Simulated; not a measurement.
Species: CH3B3 (charge 0, multiplicity 1), formula CH$_{3}$B$_{3}$.

Question: How many basis functions does frozen-core CCSD(T)/cc-pVTZ // PBE0-D3(BJ)/def2-TZVP use, how many core orbitals are frozen, and how many electrons are correlated?

Answer: 162 basis functions and 4 frozen orbitals, which leaves 16 correlated electrons. Core time is of the order of seconds.
